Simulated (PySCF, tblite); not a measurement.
Isomers of C4H9ClOSi2. Computed with GFN2-xTB (tblite): harmonic, unscaled wavenumbers at the GFN2-xTB geometry, gas phase. The method is semi-empirical: single wavenumbers can be off by several per cent or more. Modes of hydrogen on silicon can be 10 to 20 % off. One conformer each.

Electronic energies: PBE0/pcSseg-1 single points on the GFN2-xTB geometries (PySCF, gas phase).

```tsv
SMILES	electronic energy, lowest = 0 (kJ/mol)
O=C[C@@H]1[SiH2]C[Si@@H]1CCl	267.0
C=C1[SiH2]O[Si@@]1(C)CCl	122.6
C=C1[SiH2]O[Si@@]1(Cl)CC	0.0
```

Task: How do GFN2-xTB zero-point energies change the relative energies?

Result: 
```
                      SMILES  ZPE (kJ/mol)  of it from modes above 1550 cm⁻¹  electronic (kJ/mol)  with ZPE, lowest = 0 (kJ/mol)  lowest mode (cm⁻¹)  rings
    C=C1[SiH2]O[Si@@]1(Cl)CC         314.0                             164.9                  0.0                            0.0                  41      1
    C=C1[SiH2]O[Si@@]1(C)CCl         307.0                             165.1                122.6                          115.6                  31      1
O=C[C@@H]1[SiH2]C[Si@@H]1CCl         300.0                             157.8                267.0                          252.9                  31      1
```

The zero-point energies span 14.0 kJ/mol, from `O=C[C@@H]1[SiH2]C[Si@@H]1CCl` to `C=C1[SiH2]O[Si@@]1(Cl)CC`. The order is unchanged.

Task: And how do the electronic energies of GFN2-xTB itself compare?

Result: `C=C1[SiH2]O[Si@@]1(Cl)CC` 0.0; `C=C1[SiH2]O[Si@@]1(C)CCl` 147.0; `O=C[C@@H]1[SiH2]C[Si@@H]1CCl` 330.7 kJ/mol, lowest = 0. Against the energies above, taken from the same isomer `C=C1[SiH2]O[Si@@]1(Cl)CC`, the largest difference is 63.7 kJ/mol.

Task: What do entropy and thermal enthalpy add at 298.15 K and 1 bar (rigid rotor, harmonic oscillator, one conformer each)?

Result: 
```tsv
SMILES	point group	symmetry number	S (J/(mol K))	H − H(0) (kJ/mol)	ZPE + H − H(0) − TS (kJ/mol)
C=C1[SiH2]O[Si@@]1(Cl)CC	C1	1	442.1	32.12	214.3
C=C1[SiH2]O[Si@@]1(C)CCl	C1	1	455.4	33.26	204.5
O=C[C@@H]1[SiH2]C[Si@@H]1CCl	C1	1	447.4	32.00	198.6
```

Wall time of the runs with 17 atoms in the input: PBE0/pcSseg-1 NMR shielding in PySCF (3 runs), 49 to 84 s each. They ran on one thread of Arm Neoverse N1 or Intel Xeon. The hosts were shared, so the times are rough.
